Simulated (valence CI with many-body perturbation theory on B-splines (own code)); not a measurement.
Results of a calculation; reference values are marked as such.
## Ladder of approximations for At⁴⁶⁺

Method: valence CI with perturbative core correlation (CI+MBPT): three valence electrons over a frozen Dirac-Fock core [Kr], radial functions for each j: 9 s, 9 p, 10 d, 8 f, 5 g, 3 h, 1 i, with the one-electron correlation potential Σ1 (screened to all orders), the two-electron term Σ2, the three-electron term Σ3, Breit, model QED; selected single and double excitations, second order for the rest (own B-spline code, finite nucleus).

The last digits are not significant, and no measured levels were compared; by estimate large intervals hold to a few tenths of a per cent, small ones and those within an open d or f shell to about a per cent. Only levels of the ground parity were solved; by the run's estimate the other parity begins above the list, which can be wrong where configurations are misplaced.

Each rung adds one term. CI alone is the Dirac-Coulomb CI over the frozen core; QED comes last and gives the full result, which names the levels. Energies are above (4d3/2^3) J=3/2 on the same rung, in cm⁻¹.

Levels are named by their leading jj configuration (3d3/2^4 stands for four electrons in 3d with j = 3/2), which in mixed levels can hold well under half, so a name can repeat and another be missing. Letters in brackets count levels of one name in rising energy.

```tsv
Level	CI alone	Σ1	Σ2	Σ3	Breit	QED	Full
(4d3/2^2 4d5/2) J=5/2 [a]	283535	+1082	+599	+139	-5946	+795	280203
(4d3/2^2 4d5/2) J=3/2	305405	+1070	-316	+533	-5538	+785	301938
(4d3/2^2 4d5/2) J=7/2	327696	+1113	-1600	-184	-7123	+804	320706
(4d3/2^2 4d5/2) J=9/2	329313	+1108	-2490	-8	-7650	+792	321065
(4d3/2^2 4d5/2) J=1/2	327198	+1075	-853	+536	-5806	+790	322939
(4d3/2^2 4d5/2) J=5/2 [b]	417086	+1118	-2220	-423	-5922	+818	410456
(4d3/2 4d5/2^2) J=7/2 [a]	602014	+2151	+855	+72	-12035	+1583	594640
(4d3/2 4d5/2^2) J=9/2	623910	+2179	-469	+160	-13116	+1594	614259
(4d3/2 4d5/2^2) J=3/2 [a]	636589	+2150	+1212	-167	-11192	+1587	630179
(4d3/2 4d5/2^2) J=1/2	648585	+2156	+467	+474	-11472	+1590	641801
(4d3/2 4d5/2^2) J=5/2 [a]	654230	+2137	-1163	-461	-11430	+1573	644886
(4d3/2 4d5/2^2) J=11/2	664151	+2200	-2969	-16	-14039	+1592	650918
(4d3/2 4d5/2^2) J=5/2 [b]	691296	+2191	-1728	-606	-12040	+1602	680714
(4d3/2 4d5/2^2) J=7/2 [b]	694594	+2176	-2898	-361	-12566	+1585	682529
(4d3/2 4d5/2^2) J=3/2 [b]	765445	+2183	+449	-745	-11098	+1606	757839
(4d5/2^3) J=9/2	939743	+3242	+1019	-155	-18393	+2387	927843
(4d5/2^3) J=3/2	988078	+3222	+568	-314	-17038	+2377	976893
(4d5/2^3) J=5/2	1025660	+3206	+2548	-872	-16845	+2373	1016070
```

The middle columns are the shifts that each term adds.

(1) How does the ionisation energy move along the ladder, and which term matters most?

## Answers

(1) CI alone 2437.5, + Σ1 2440.5, + Σ2 2442.3, + Σ3 2442.3, + Breit 2440.3, + QED 2440.5 eV. The largest step is Σ1, 3.0 eV. NIST lists 2439 ± 4 eV (theoretical).

Cost: the calculation behind this needed 66 s (wall time) on one thread of Intel Xeon Platinum 8488C (Sapphire Rapids). The host was shared with other jobs, which can slow a run.
